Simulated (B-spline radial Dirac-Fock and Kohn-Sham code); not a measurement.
**Magnetic form factor of the 3d shell of Am⁷¹⁺**

System: Am⁷¹⁺, [Ar] 3d6.

These are calculated numbers from a radial atomic solver; the model is configuration-average Dirac-Fock orbitals. ⟨j_K⟩ is the integral of the 3d radial density with the spherical Bessel function j_K(4πsr), s = sin θ/λ.

| s (Å⁻¹) | ⟨j0⟩ | ⟨j2⟩ | ⟨j4⟩ |
| --- | --- | --- | --- |
| 0 | 1.0000 | 0.0000 | 0.0000 |
| 0.07 | 0.9993 | 0.0003 | 0.0000 |
| 0.08 | 0.9991 | 0.0003 | 0.0000 |
| 0.1 | 0.9987 | 0.0005 | 0.0000 |
| 0.12 | 0.9981 | 0.0008 | 0.0000 |
| 0.14 | 0.9974 | 0.0010 | 0.0000 |
| 0.17 | 0.9961 | 0.0015 | 0.0000 |
| 0.21 | 0.9941 | 0.0024 | 0.0000 |
| 0.25 | 0.9916 | 0.0033 | 0.0000 |
| 0.3 | 0.9880 | 0.0048 | 0.0000 |
| 0.36 | 0.9828 | 0.0069 | 0.0000 |
| 0.43 | 0.9755 | 0.0097 | 0.0000 |
| 0.51 | 0.9657 | 0.0136 | 0.0001 |
| 0.62 | 0.9497 | 0.0199 | 0.0002 |
| 0.74 | 0.9292 | 0.0279 | 0.0003 |
| 0.89 | 0.8992 | 0.0394 | 0.0007 |
| 1.07 | 0.8576 | 0.0551 | 0.0014 |
| 1.28 | 0.8027 | 0.0752 | 0.0027 |
| 1.54 | 0.7274 | 0.1017 | 0.0052 |

Radial moments of the shell: ⟨r²⟩ = 0.01821, ⟨r⁴⟩ = 0.0005560, ⟨r⁶⟩ = 2.561e-05 in powers of bohr.
